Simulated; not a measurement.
Rn3+, configuration [Hg] 6p3. All-electron calculation, Dirac Kohn-Sham, Slater X-alpha with alpha = 0.871, spin-unpolarised, spherical densities, finite nucleus; open shells are shared between the two j in proportion to 2j + 1; Fermi nuclear charge, rms radius 5.6915 fm. Program: a radial shooting solver on a logarithmic mesh with Libxc functionals.

Spin-orbit splittings of the eigenvalues, e(l+1/2) - e(l-1/2), with zeta = 2 splitting/(2l+1) and mean radii in bohr:

2p: occ. 6; splitting (eV) 2766; zeta (eV) 1844; <r> j=l-1/2 0.05092; <r> j=l+1/2 0.06034
3p: occ. 6; splitting (eV) 627.0; zeta (eV) 418.0; <r> j=l-1/2 0.1528; <r> j=l+1/2 0.1699
3d: occ. 10; splitting (eV) 131.8; zeta (eV) 52.71; <r> j=l-1/2 0.1470; <r> j=l+1/2 0.1521
4p: occ. 6; splitting (eV) 158.4; zeta (eV) 105.6; <r> j=l-1/2 0.3547; <r> j=l+1/2 0.3898
4d: occ. 10; splitting (eV) 29.67; zeta (eV) 11.87; <r> j=l-1/2 0.3900; <r> j=l+1/2 0.4009
4f: occ. 14; splitting (eV) 7.253; zeta (eV) 2.072; <r> j=l-1/2 0.4001; <r> j=l+1/2 0.4058
5p: occ. 6; splitting (eV) 33.69; zeta (eV) 22.46; <r> j=l-1/2 0.8033; <r> j=l+1/2 0.8860
5d: occ. 10; splitting (eV) 4.675; zeta (eV) 1.870; <r> j=l-1/2 1.034; <r> j=l+1/2 1.067
6p: occ. 3; splitting (eV) 5.221; zeta (eV) 3.481; <r> j=l-1/2 1.960; <r> j=l+1/2 2.164

Cost: the run behind this needed 0.15 s of wall time on one thread (processor not recorded).
